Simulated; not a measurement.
## One molecule, several partners

HF beside different partners, each pair relaxed from a docking trial to one local arrangement, named by its closest contact against the van der Waals radii; a more strongly bound one may exist. Pairs that react, share a proton or have a doubtful reference are left out. Counterpoise interaction energies from the frozen fragments; negative means bound. Gas-phase electronic energies, without zero-point energy, by CCSD(T) at an estimated basis limit (MP2 extrapolated from triple and quadruple zeta, plus CCSD(T) − MP2 in triple zeta); the program, def2-TZVPPD and QZVPPD, frozen cores, core potentials past krypton, on PBE0-D4/def2-TZVP structures. Extrapolation: Hartree–Fock as exp(−7.88 √X), correlation as X^−2.97.

```
               partner  closest contact, atom of HF first (Å)  interaction energy (kJ/mol)
   C₂H₃N (SMILES CC#N)                             H···N 1.76                            ?
      CH₄O (SMILES CO)                             H···O 1.63                        -42.3
                    N₂                             H···N 2.03                         -9.6
     CH₂O (SMILES C=O)                             H···O 1.69                        -35.3
      CH₃I (SMILES CI)                             H···I 2.55                        -17.0
SiNH₅ (SMILES [SiH3]N)                             H···N 1.69                        -46.3
```

Task: What is the interaction energy with C₂H₃N (SMILES CC#N)? (Judge from chemistry; the value comes from the calculation.)

Result: The calculation gives: -38.7 kJ/mol. It counts from the two fragments frozen as in the pair.

Task: Which of these pairs would not bind at these structures without electron correlation? (Judge from chemistry; the calculation decides.)

Result: Computed: None: Hartree–Fock already binds all of them.

No T1 diagnostic of these runs exceeds 0.016. The filled d shells of I are correlated in sets not built for that, so values that involve them are less sure.

For scale, one of the runs: CCSD(T)/def2-TZVPPD, 227 basis functions, launched by `dft run in.yaml --threads 4 --pin off --events-out ev --progress --plain --max-ram 9574MiB`. Hardware: 4 CPU threads of an Intel Xeon Platinum 8259CL, shared host. Wall time 34 s; peak host memory 3.8 GiB.
